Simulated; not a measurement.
# Interaction energy ladder

The pair of Ag⁺ (SMILES [Ag+], atom 1) and CH3NO (SMILES NC=O, atoms 2–7), both closed shells, in one local arrangement (a lower one may exist), relaxed at PBE0-D4/def2-TZVP:

```xyz
7
angstrom
Ag -0.3527 -1.3873 -2.5783
N -0.4427 0.6716 0.5842
C 0.5199 -0.1763 0.2834
O 0.5941 -0.8707 -0.7362
H -1.2298 0.8231 -0.0278
H -0.4088 1.1926 1.4461
H 1.3200 -0.2529 1.0286
```

Basis: def2-TZVPPD, with def2-QZVPPD for the basis limit; cores frozen in the correlated methods. Filled d shells of the heavier atoms are correlated. Core potentials replace the inner electrons of the atoms past krypton. B3LYP uses VWN-RPA correlation. Extrapolation: Hartree–Fock as exp(−7.88 √X), correlation as X^−2.97. Interaction energies count from these two fragments, frozen as in the pair, with the counterpoise correction; negative means bound.

Problem. What is the interaction energy by CCSD(T) at an estimated basis limit (MP2 extrapolated from triple and quadruple zeta, plus CCSD(T) − MP2 in triple zeta)? (An estimate is asked for; the value comes from the calculation.)

Solution. Computed: -184.3 kJ/mol. Hartree–Fock alone gives -148.2 kJ/mol at the basis limit. It counts from the two fragments frozen as in the pair.

The same quantity by other methods in triple zeta, and each one's difference from that estimate:
```tsv
method	E_int (kJ/mol)	difference
PBE-D4	-200.9	-16.7
revPBE-D4	-187.0	-2.8
BLYP-D4	-201.2	-16.9
r2SCAN-D4	-203.1	-18.8
B97M-V	-194.3	-10.0
PBE0-D4	-188.6	-4.4
B3LYP-D4	-193.2	-9.0
HSE06-D4	-188.3	-4.0
wB97X-V	-183.4	0.8
wB97M-V	-182.1	2.2
B2PLYP	-180.7	3.6
HF	-146.3	38.0
MP2	-173.4	10.8
CCSD	-167.4	16.8
CCSD(T)	-170.4	13.8
```
Differences are method less estimate.

Problem. Which atoms make the shortest contact between the fragments?

Solution. Ag1 and O4, 2.13 Å apart.

Energy to bend the free fragments (PBE0-D4 minima) into their shapes in the pair, CCSD(T)/def2-TZVPPD: CH3NO 5.9 kJ/mol. This must be added to the interaction energy to get the binding energy from relaxed fragments.

Basis-set superposition shift (counterpoise-corrected less uncorrected): CCSD(T) 8.1; MP2 7.6; HF 0.2; PBE0-D4 0.3; wB97M-V 0.3 kJ/mol.

No T1 diagnostic of these runs exceeds 0.018.

For scale, one of the runs: CCSD(T)/def2-TZVPPD, 221 basis functions, launched by `dft run in.yaml --threads 4 --pin off --events-out ev --progress --plain --max-ram 9574MiB`. The run took 3.1 min on 4 CPU threads of an Arm Neoverse V1 (shared host), with 4.2 GiB of host memory at its peak.
